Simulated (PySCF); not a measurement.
Delta-SCF ions had no search for a lower state. Excitations are Tamm–Dancoff values on a coarser integration grid. The basis has no diffuse functions, so Rydberg states are missing or too high.

# C₃H₈Si, SMILES `C=[SiH]CC` (C–Si–C–C torsion 0°) (charge 0, multiplicity 1)

Calculation: ωB97X-D3(BJ)/def2-TZVP // PBE0-D3(BJ)/def2-TZVP (PySCF 2.14.0).

```json
{
  "HOMO": "-8.47 eV",
  "dipole_moment": "1.88 D",
  "HOMO–LUMO gap": "9.88 eV",
  "LUMO": "1.40 eV",
  "S1 excitation (TDA)": "5.74 eV",
  "S1 oscillator strength": "0.344",
  "brightest of the four lowest singlets (TDA)": "5.74 eV",
  "T1 excitation (TDA)": "3.12 eV",
  "S1–T1 gap (TDA)": "2.62 eV",
  "vertical ionisation energy (Delta-SCF)": "8.24 eV",
  "total_energy": "-408.7260 Ha",
  "cost": "around 2.3 core-minutes (rough)"
}
```

```xyz
12

C      1.6161    -0.2147    -1.3107
Si     0.9360     0.8732    -0.1965
C     -0.6268     0.5562     0.7743
C     -1.2670    -0.7969     0.4843
H      1.1767    -1.1805    -1.5325
H      2.5272     0.0172    -1.8500
H      1.5753     2.1838     0.0731
H     -0.3863     0.6528     1.8393
H     -1.3269     1.3720     0.5600
H     -1.5358    -0.8902    -0.5700
H     -0.5851    -1.6165     0.7203
H     -2.1755    -0.9380     1.0741
```
